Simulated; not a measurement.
A structure drawn as `CC1=CC(C(F)(F)F)=[O+][Ti-]([CH3])([F])([Cl])[O]1`, with this starting geometry:

Cartesian coordinates in Å:
```
C 0.8695 -3.0812 -0.1795
C 0.4612 -1.6545 -0.1013
C -0.0759 -1.0446 -1.1486
C -0.4872 0.3844 -1.1835
C -1.0634 0.6863 -2.6347
F -2.1589 -0.1429 -2.7867
F -1.2891 2.0193 -2.7345
F -0.0953 0.3203 -3.4804
O -0.5133 1.2545 -0.4540
Ti 0.3971 0.8076 1.7207
C -0.0156 2.8329 2.2236
F 2.5310 1.0830 2.0599
Cl -1.3904 -0.0470 3.3744
O 0.7095 -1.1167 1.1100
H 0.5550 -3.4749 -1.2211
H 0.1925 -3.7464 0.5065
H 1.8594 -3.2917 -0.0681
H -0.2311 -1.6794 -2.0148
H 0.0840 3.0719 3.3309
H 0.6809 3.5417 1.7450
H -1.0199 3.2775 1.9363
```

Charge 0, multiplicity 1.

Q: Does it keep its bonds when the program relaxes it at PBE-D4/def2-SVP and then PBE0-D4/def2-TZVP?

A: Yes, every drawn bond is still there and no new one forms.

Q: Give the relaxed structure. (Estimate.)

A: the program gave:
Z-matrix (Å, degrees):
```
Ti
O 1 2.037
C 1 2.053 2 83.3
Cl 1 2.201 2 93.5 3 110.9
C 1 3.030 2 64.2 3 -126.2
C 1 3.038 2 17.5 3 -126.0
F 1 1.764 2 162.5 3 -76.6
O 1 1.969 2 80.6 3 -126.0
H 3 1.092 1 107.6 2 160.3
H 3 1.090 1 111.2 2 37.6
H 3 1.096 1 106.3 2 -82.2
C 5 1.489 1 142.0 2 -178.3
C 5 1.396 1 96.9 2 0.5
C 6 1.533 1 143.1 2 -0.5
H 12 1.088 5 112.3 1 -179.7
H 12 1.092 5 109.1 1 -57.7
H 12 1.093 5 108.9 1 58.7
H 13 1.078 5 120.2 1 -179.8
F 14 1.329 6 110.2 1 -59.6
F 14 1.334 6 112.1 1 179.9
F 14 1.332 6 109.9 1 59.8
```
No frequency check was run.

Atoms count as bonded under 1.1 times the sum of their covalent radii (H–H under 0.85 Å, pairs among N, O and F under 1.55 Å), and a drawn bond as lost past 1.3 times.

Wall-clock times of runs on this molecule (21 atoms): PBE0-D4/def2-SVP single point, 3.6 s on 11 threads; PBE0-D4/def2-TZVP relaxation, 30 s on one NVIDIA H100 GPU, with 11 threads. The processor was AMD EPYC 7R13. The hosts were shared, and the program was a development build.
